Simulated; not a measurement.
Results of a calculation; reference values are marked as such.
Ts II, 116 electrons, occupied as [Rn] 5f14 6d(up 5, down 4) 7s2 7p5 (not the ground configuration).

Code: a radial shooting solver on a logarithmic mesh with Libxc functionals. Model: scalar-relativistic Kohn-Sham, LDA (Slater exchange, Perdew-Wang correlation), spin-polarised, spherical densities, finite nucleus; open shells are filled with parallel spins first (spin-orbit coupling, left out, can overturn this in heavy ions); Fermi nuclear charge, rms radius 6.13 fm (estimated from 0.836 A^(1/3) + 0.57 fm).

Energy parts (hartree):
total: -52862.0312
kinetic: 73018.2732
electron-nucleus: -143570.4175
Hartree: 18408.1693
exchange-correlation: -718.0563

Orbitals (lengths in bohr, moments of r in powers of bohr; <r^-3> diverges for s and p1/2):
orbital  occ.  eigenvalue (hartree)   <1/r>  <r^-3>       <r>      <r^2>
1s up       1             -7979.406   211.5       -  0.008973  0.0001194
1s down     1             -7979.405   211.5       -  0.008973  0.0001194
2s up       1             -1663.038   49.85       -   0.03776   0.001725
2s down     1             -1663.035   49.85       -   0.03776   0.001725
2p up       3             -1206.475   33.37  144400   0.03921   0.001901
2p down     3             -1206.472   33.37  144400   0.03921   0.001901
3s up       1             -451.3653   17.49       -   0.09928    0.01135
3s down     1             -451.3636   17.49       -   0.09928    0.01135
3p up       3             -330.3643   13.09   38760    0.1105    0.01423
3p down     3             -330.3627   13.09   38760    0.1105    0.01423
3d up       5             -263.7076   11.66    3163    0.1026    0.01228
3d down     5             -263.7054   11.66    3163    0.1026    0.01228
4s up       1             -132.6145   7.608       -    0.2117    0.05064
4s down     1             -132.6119   7.608       -    0.2117    0.05064
4p up       3             -93.54418   5.982   11480    0.2417    0.06636
4p down     3             -93.54175   5.982   11480    0.2417    0.06636
4d up       5             -68.25927   5.320   888.4    0.2500    0.07178
4d down     5             -68.25656   5.320   888.4    0.2500    0.07178
4f up       7             -45.67123   4.944   208.5    0.2361    0.06411
4f down     7             -45.66864   4.944   208.5    0.2361    0.06410
5s up       1             -36.70036   3.628       -    0.4139     0.1917
5s down     1             -36.69549   3.628       -    0.4139     0.1917
5p up       3             -23.49536   2.894    3412    0.4853     0.2642
5p down     3             -23.49058   2.894    3412    0.4852     0.2641
5d up       5             -14.10861   2.479   236.9    0.5440     0.3347
5d down     5             -14.10326   2.479   237.0    0.5439     0.3346
5f up       7              -5.64990   2.068   43.21    0.6249     0.4504
5f down     7              -5.64225   2.069   43.25    0.6245     0.4497
6s up       1              -8.08372   1.697       -    0.8205     0.7486
6s down     1              -8.06888   1.699       -    0.8200     0.7476
6p up       3              -4.28004   1.304   781.8     1.020      1.161
6p down     3              -4.25720   1.306   784.2     1.019      1.159
6d up       5              -1.60326  0.9781   38.98     1.327      1.990
6d down     4              -1.57555  0.9790   39.09     1.326      1.988
7s up       1              -1.30689  0.7149       -     1.817      3.681
7s down     1              -1.27900  0.7142       -     1.819      3.689
7p up       3              -0.55332  0.4883   102.0     2.580      7.478
7p down     2              -0.53037  0.4842   99.87     2.602      7.620

The highest occupied level is 7p down at -14.432 eV. Summed over all electrons, <r^2> = 85.38 bohr^2, which gives a Langevin (diamagnetic) susceptibility term of -67.6 x 10^-6 cm^3/mol. The electron density at the nucleus is 6.484e+07 e/bohr^3 (large components only).

Run time: the calculation behind this took 0.38 s (wall time) on one thread (processor not recorded).
